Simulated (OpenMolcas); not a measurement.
Nb3+: moving the ligands

Nb3+ with 6 ligands (cyanide (C-bound)) in octahedral coordination (Oh) at 2.1 Å. A charge of +0.5 e stands 2.6 Å behind each ligand. Ligand basis ANO-RCC-VDZP.
```
Nb    0.0000    0.0000    0.0000
C     2.1000    0.0000    0.0000
N     3.2600    0.0000    0.0000
C     0.0000    2.1000    0.0000
N     0.0000    3.2600    0.0000
C    -2.1000    0.0000    0.0000
N    -3.2600    0.0000    0.0000
C     0.0000   -2.1000    0.0000
N     0.0000   -3.2600    0.0000
C     0.0000    0.0000    2.1000
N     0.0000    0.0000    3.2600
C     0.0000    0.0000   -2.1000
N     0.0000    0.0000   -3.2600
```

| Quantity | Value |
| --- | --- |
| Program | OpenMolcas |
| Method | SS-CASPT2, IPEA 0.25 Eh, imaginary shift 0.1 Eh (closed shells correlated: 4s 4p and the ligand valence shells) |
| Basis | ANO-RCC-VDZP [6s5p3d1f] |
| Scalar Hamiltonian | DKH2, point nucleus |
| Active space | 2 electrons in 5 orbitals (4d) |
| State averaging | 2S+1 = 3 even, 10 roots; 2S+1 = 1 even, 15 roots |
| Spin-orbit coupling | state interaction with AMFI integrals over the reference wave functions |

Runs around this geometry, states (labels of O, the rotations of Oh). Energies in cm-1 above the lowest state or level, χT in cm3 K/mol; under a threefold ground state the first gap can be a small split of the lowest multiplet, not the spin-orbit step.

```tsv
R (Å)	Ground state	First state of that spin	First gap with spin-orbit (degeneracies)	χT at 300 K	First state of another spin
2.04	3T1	3T2 61910	0 (3, 2)	0.674	2S+1 = 1: 3330
2.1	3T1	3T2 54730	2 (2, 3)	0.643	2S+1 = 1: 3740
2.21	3T1	3T2 43240	5 (2, 3)	0.591	1T2 4560
```

Taking the first state of the same spin as R^-n, n = -ln(43240 / 61910) / ln(2.21 / 2.04) = 4.5 between the shortest and longest distance.

Roots that are degenerate in the reference are averaged as groups; the widest CASPT2 spread within a group is 640 cm-1 (the 3-fold group of multiplicity 1 near 58500 cm-1 above the lowest state of its run, R = 2.1). Shifts and gaps below about the spread of the groups concerned are not significant. Over all roots computed the reference weight is 0.54 to 0.55 in R = 2.04, 0.55 in R = 2.1, 0.55 to 0.56 in R = 2.21; a low but even weight reflects the number of correlated electrons. An orbital triplet at a regular site is open to Jahn-Teller coupling, which can distort the site and quench the lowest spin-orbit gaps and is left out. Ligand-to-metal charge-transfer states are missing. With cyanide B can be far above the real value. With no ligand orbital active B as a rule stays too high, so bands that hang on it stand too high and its fall with covalency is understated. With one d shell and no ligand orbital active, 10Dq can be off by a tenth or more. No π* orbital is active, which lowers the field, and the bond length is a model value, so 10Dq can be off either way by tens of per cent, and charge-transfer states below the high d-d states are missing. The least metal-like active orbital is 68 % on the metal (Löwdin) and no ligand orbital is active, so the numbers are rough (holds for R = 2.04). The least metal-like active orbital is 72 % on the metal (Löwdin) and no ligand orbital is active, so the numbers are rough (holds for R = 2.1). The least metal-like active orbital is 76 % on the metal (Löwdin) and no ligand orbital is active, so the numbers are rough (holds for R = 2.21). No measured value stands beside these numbers; the geometry is a model, was not optimised and need not be the one that this ion takes.

A state without a sure symmetry label is named by its multiplicity alone.

Cost: 3 timed runs behind this (inputs of 13 atoms) took 4.1 to 6 min of wall time each, on one thread of Arm Neoverse V1. Launch command: `OMP_NUM_THREADS=1 MOLCAS_MEM=2457 MOLCAS_PROJECT=a pymolcas a.inp > a.log`. The hosts were shared with other jobs.
